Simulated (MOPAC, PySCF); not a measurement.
C$_{5}$H$_{4}$, SMILES `C#CC1CC=1`, neutral singlet in the gas phase. 

Cartesian coordinates (Å):
```xyz
9

C      2.5227    -0.1082    -0.1661
C      1.3188    -0.0975    -0.1862
C     -0.0676    -0.0677    -0.1670
C     -1.2227    -0.2753    -0.7160
C     -1.2762     0.2917     0.6599
H      3.5868    -0.1216    -0.1578
H     -1.7876    -0.6165    -1.5667
H     -1.5237     1.3437     0.8017
H     -1.5504    -0.3487     1.4982
```
Charge 0, spin multiplicity 1.

All levels are single points at this geometry (PBE0-D3(BJ)/def2-TZVP); Pople sets use spherical d functions. Orbital energies aren't observables, and empty levels follow the basis.

B3LYP/3-21G in PySCF gives gap (eV) = 5.70.

Question: Estimate the gap (eV) from each of these levels: PBE0-D3(BJ)/def2-TZVP in PySCF; B3LYP/6-311+G** in PySCF; B3LYP/6-31G* in PySCF; BP86/6-31G* in PySCF; SVWN5/6-31G* in PySCF; HF/6-31G* in PySCF; PM3 in MOPAC; PM7 in MOPAC.

Answer: 
```json
[
 {"level": "PBE0-D3(BJ)/def2-TZVP in PySCF", "gap (eV)": "5.85"},
 {"level": "B3LYP/6-311+G** in PySCF", "gap (eV)": "5.41"},
 {"level": "B3LYP/6-31G* in PySCF", "gap (eV)": "5.60"},
 {"level": "BP86/6-31G* in PySCF", "gap (eV)": "3.99"},
 {"level": "SVWN5/6-31G* in PySCF", "gap (eV)": "3.91"},
 {"level": "HF/6-31G* in PySCF", "gap (eV)": "12.22"},
 {"level": "PM3 in MOPAC", "gap (eV)": "9.76"},
 {"level": "PM7 in MOPAC", "gap (eV)": "9.69"}
]
```
